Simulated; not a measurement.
Consider the formal exchange of groups at a B–C bond: `BCB(C)Cl` + CH₃NH₂ → `CB(Cl)CN` + `BC`.

Calculated with an electronic-structure code (gas phase, PBE0-D4/def2-TZVP geometries, no zero-point term in ΔE). CBS: MP2 limit from def2 TZ/QZ plus the TZ coupled-cluster correction, frozen cores. This one scheme is used for every species. Functionals use def2-TZVPP. B3LYP here is the variant with VWN-RPA as its local correlation; programs differ in this. One conformer a species, not always the lowest.

```csv
level,ΔE (kJ/mol),difference from CCSD(T)/CBS
PBE-D4,14.2,-1.1
PBE0-D4,14.0,-1.3
ωB97X-V,13.2,-2.1
B2PLYP,14.3,-1.0
PBE,13.8,-1.5
r2SCAN,13.7,-1.6
B3LYP,12.7,-2.6
HF/def2-TZVPP,13.1,-2.2
MP2/def2-TZVPP,17.5,2.2
SCS-MP2/def2-TZVPP,17.2,1.9
CCSD/def2-TZVPP,15.6,0.3
CCSD(T)/def2-TZVPP,16.4,1.1
HF/def2-QZVPP,13.2,-2.1
MP2/def2-QZVPP,16.9,1.6
SCS-MP2/def2-QZVPP,16.7,1.4
HF/CBS(def2),13.3,-2.0
CCSD(T)/CBS,15.3,0
```

Largest T1 diagnostic among the species: 0.011.

In def2-TZVPP, CCSD(T) changes the Hartree–Fock value by +3.3 kJ/mol (the triples alone add +0.8 kJ/mol) and MP2 changes it by +4.4 kJ/mol.

CCSD(T)/CBS has its own doubt, a few kJ/mol and more with outer-core shells, so smaller differences from it don't rank the levels.

Wall times of runs on species here (7 to 12 atoms): PBE-D4/def2-TZVPP single point (4 runs), 1.1 to 2.8 s each; CCSD(T)/def2-TZVPP single point (4 runs), 7 s to 3.4 min each. They ran on 2 to 4 threads of Arm Neoverse V1 (where recorded). Some hosts were shared with other jobs. The program was a development build.
